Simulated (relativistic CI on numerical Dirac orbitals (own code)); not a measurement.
## Electric-dipole lines of Cm XCIV

Method of calculation: Dirac-Coulomb-Breit CI, KLI orbitals optimised for each configuration, model QED, unscaled Slater integrals (own radial code, finite nucleus).

Configurations in the expansion (outside the closed core 1s2): 2s, 2p, 3s, 3p, 3d, 4s, 4p, 4d, 4f, 5s, 5p, 5d, 5f, 5g, 6s, 6p, 6d. Levels of other configurations are missing.

```tsv
λ vac (nm)	Lower	Upper	A (s⁻¹)	gf	Branching (%)
0.05568	2p ²P°1/2 [2]	3d ²D3/2 [7]	5.11e+15	9.50e-01	85.1
0.07091	2p ²P°3/2 [3]	3d ²D5/2 [8]	4.95e+15	2.24e+00	98.5
0.14281	3d ²D5/2 [8]	5f ²F°7/2 [23]	3.56e+14	8.70e-01	60.9
0.16178	3p ²P°1/2 [5]	4d ²D3/2 [12]	3.95e+14	6.19e-01	14.9
0.19738	3p ²P°3/2 [6]	4d ²D5/2 [14]	5.40e+14	1.89e+00	24.8
0.19770	3d ²D3/2 [7]	4f ²F°5/2 [13]	1.06e+15	3.74e+00	90.1
0.20778	3d ²D5/2 [8]	4f ²F°7/2 [15]	1.07e+15	5.54e+00	96.1
0.22670	2s ²S1/2 [1]	2p ²P°3/2 [3]	1.41e+14	4.33e-01	99.6
0.42476	4p ²P°3/2 [11]	5d ²D5/2 [21]	1.10e+14	1.79e+00	9.7
0.42543	4d ²D3/2 [12]	5f ²F°5/2 [20]	1.91e+14	3.12e+00	30.8
0.44413	4f ²F°5/2 [13]	5g ²G7/2 [22]	3.28e+14	7.77e+00	94.1
0.44415	4d ²D5/2 [14]	5f ²F°7/2 [23]	2.02e+14	4.77e+00	34.5
0.45281	4f ²F°7/2 [15]	5g ²G9/2 [24]	3.31e+14	1.02e+01	97.5
0.76423	3s ²S1/2 [4]	3p ²P°3/2 [6]	2.28e+13	7.98e-01	1.8
0.78266	5p ²P°3/2 [18]	6d ²D5/2 [29]	3.24e+13	1.78e+00	4.9
1.8407	4s ²S1/2 [9]	4p ²P°3/2 [11]	5.58e+12	1.13e+00	0.7
1.9146	4p ²P°1/2 [10]	4d ²D3/2 [12]	4.25e+12	9.35e-01	0.2
3.6486	5s ²S1/2 [16]	5p ²P°3/2 [18]	1.82e+12	1.46e+00	0.4
3.7891	5p ²P°1/2 [17]	5d ²D3/2 [19]	1.51e+12	1.30e+00	0.1
6.3807	6s ²S1/2 [25]	6p ²P°3/2 [27]	7.24e+11	1.77e+00	0.2
```

Terms are leading LS components. Brackets give the number of a level in order of energy, since labels repeat. The list gives strong lines, with weight on those to low levels, without lines whose two gauges differ by over a factor of 2.5. Levels whose partners in the same complex of configurations lie outside the list can be far off, and so can their lines. Rates are taken at the computed energies, electric ones in the length gauge.

At this charge energies of transitions that change n are usually good to better than 1 %, and those within a shell (Δn = 0) to a few per cent.

Time and hardware: the run behind this took 1.1 s of wall time on one thread (processor not recorded).
